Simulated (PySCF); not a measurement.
Spectra and structures to be paired. Method used: TDDFT CAM-B3LYP/def2-SVPD, vertical, gas phase, core orbitals frozen in the response (PySCF 2.14.0, density-fitted response routines). Geometries: PBE0-D3(BJ)/def2-SVP; one conformer of each isolated species. Triplets are in the Tamm–Dancoff approximation. Relativistic effects are left out although some hold elements past zinc.

A. `CN(C)[C](=O)[GeH2][O][SiH3]`
B. `CC(C)O[SiH2][SiH]([SiH3])[SiH3]`
C. `O=C1C=C(Cl)C(=O)C=C1Cl`
D. `[C](#N)[GeH2][GeH2][SiH3]`
E. `C[S@](=O)c1ccccc1CF`

Lowest singlet levels (six at most, fewer where fewer were computed) with oscillator strengths:

1. 197 nm (f 0.050); 187 nm (f 0.002); 187 nm (f 0.016); 180 nm (f 0.013); 180 nm (f 0.006); 175 nm (f 0.175); T1 5.65 eV
2. 183 nm (f 0.064); 180 nm (f 0.367); 179 nm (f 0.042); 173 nm (f 0.008); 171 nm (f 0.026); 169 nm (f 0.009); T1 5.79 eV
3. 242 nm (f 0.057); 235 nm (f 0.010); 208 nm (f 0.030); 206 nm (f 0.060); 203 nm (f 0.021); 196 nm (f 0.011); T1 3.94 eV
4. 403 nm (f 0.000); 377 nm (f 0.000); 352 nm (f 0.000); 262 nm (f 0.324); 244 nm (f 0.000); 243 nm (f 0.000)
5. 242 nm (f 0.004); 196 nm (f 0.106); 185 nm (f 0.097); 184 nm (f 0.033); 182 nm (f 0.041); 172 nm (f 0.008); T1 4.54 eV

**Question.** Which spectrum belongs to which structure?

**Answer.** 1 = B, 2 = D, 3 = E, 4 = C, 5 = A.
- A: S1 at 5.12 eV, HOMO→LUMO+1 (81%); Löwdin shares by element: HOMO oxygen 57%, carbon 16% or more, germanium 11% (atoms not listed hold the other 16%); LUMO germanium 24%, silicon 20%, oxygen 9% or more, carbon 6% or more (atoms not listed hold the other 41%); HOMO -8.57 and LUMO 0.65 eV.
- B: S1 at 6.28 eV, HOMO→LUMO (80%); Löwdin shares by element: HOMO silicon 66% or more, oxygen 8% (atoms not listed hold the other 27%); LUMO silicon 54% or more, hydrogen 7% or more (atoms not listed hold the other 39%); HOMO -8.92 and LUMO 0.60 eV.
- C: S1 at 3.08 eV, HOMO-1→LUMO (94%); Löwdin shares by element: HOMO chlorine 38%, carbon 30% or more (atoms not listed hold the other 32%); LUMO oxygen 34%, carbon 24% or more (atoms not listed hold the other 42%); HOMO -9.66 and LUMO -3.09 eV; point group C2h, 5 of its 6 listed states under f = 0.0005.
- D: S1 at 6.78 eV, HOMO→LUMO+3 (39%), HOMO→LUMO+2 (17%), HOMO→LUMO (13%); Löwdin shares by element: HOMO germanium 52%, silicon 19%, hydrogen 5% or more (atoms not listed hold the other 23%); LUMO germanium 43%, silicon 12%, hydrogen 8% or more (atoms not listed hold the other 36%); HOMO -9.51 and LUMO 0.13 eV.
- E: S1 at 5.11 eV, HOMO→LUMO (87%); Löwdin shares by element: HOMO oxygen 41%, sulfur 26%, carbon 15% or more (atoms not listed hold the other 18%); LUMO carbon 59% or more (atoms not listed hold the other 41%); HOMO -8.21 and LUMO -0.11 eV.
A and E have S1 within 0.01 eV of each other; their strongest listed levels stand at 6.33 eV (f 0.106) and 6.02 eV (f 0.060).

Cost: 5 timed runs behind this (TDDFT CAM-B3LYP/def2-SVPD; inputs of 12 to 24 atoms) took 51 s to 14 min of wall time each (median 1.8 min), on 1 to 2 threads of various Intel Xeon processors (where recorded). Some hosts were shared with other jobs.
